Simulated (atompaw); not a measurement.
## How hard is this curium (Cm) PAW (atompaw) potential?

atompaw 4.2.0.5 input, output lines left out:

```
Cm 96
LDA-PW scalarrelativistic loggrid 2001 logderivrange -6 5 276
7 7 6 5 0 0
7 1 0
6 2 1
5 3 7
0 0 0
c
c
c
c
c
v
v
c
c
c
c
v
v
c
c
c
v
c
c
2
3.00 3.00 2.20 2.05
n
n
y
4.95
n
custom polynom vanderbiltortho sinc
bessel
1.65
3.00
2.90
3.00
3.00
3.00
```

The pseudo-atom Hamiltonian at the reference potential is diagonalised in spherical Bessel functions j_l(qr) that vanish at 20 bohr, with q² up to the cutoff. All-electron valence levels (Ry): 6s -4.1367, 7s -0.3458, 6p -1.9186, 7p -0.0868, 6d -0.1600.

How do the lowest levels (Ry) of each channel move with the cutoff, and are there ghosts?

| cutoff (Ry) | s #1 | s #2 | s #3 | p #1 | p #2 | d #1 | f #1 | Σ f·Δε (mRy) |
| --- | --- | --- | --- | --- | --- | --- | --- | --- |
| 8 | -4.1081 | -0.3456 | -0.0006 | -1.9155 | -0.0866 | -0.1580 | 0.0987 | 78.1 |
| 10 | -4.1092 | -0.3457 | -0.0006 | -1.9176 | -0.0867 | -0.1596 | 0.0987 | 61.6 |
| 15 | -4.1201 | -0.3458 | -0.0006 | -1.9184 | -0.0868 | -0.1598 | 0.0987 | 34.7 |
| 18 | -4.1310 | -0.3458 | -0.0006 | -1.9185 | -0.0868 | -0.1600 | 0.0987 | 11.9 |
| 25 | -4.1359 | -0.3458 | -0.0006 | -1.9185 | -0.0868 | -0.1600 | 0.0987 | 1.8 |
| 30 | -4.1361 | -0.3458 | -0.0006 | -1.9186 | -0.0868 | -0.1600 | 0.0987 | 1.2 |
| 40 | -4.1365 | -0.3458 | -0.0006 | -1.9186 | -0.0868 | -0.1600 | 0.0987 | 0.5 |
| 45 | -4.1366 | -0.3458 | -0.0006 | -1.9186 | -0.0868 | -0.1600 | 0.0987 | 0.2 |
| 400 | -4.1367 | -0.3458 | -0.0006 | -1.9186 | -0.0868 | -0.1600 | 0.0987 | 0.0 |

Result: no extra level below or beside the all-electron valence levels (s, p, d, f tested); 10 mRy is reached at 21 Ry and 1 mRy at 35 Ry.

Cost: the atompaw run behind this took 15 s (wall time) on one thread (processor not recorded).
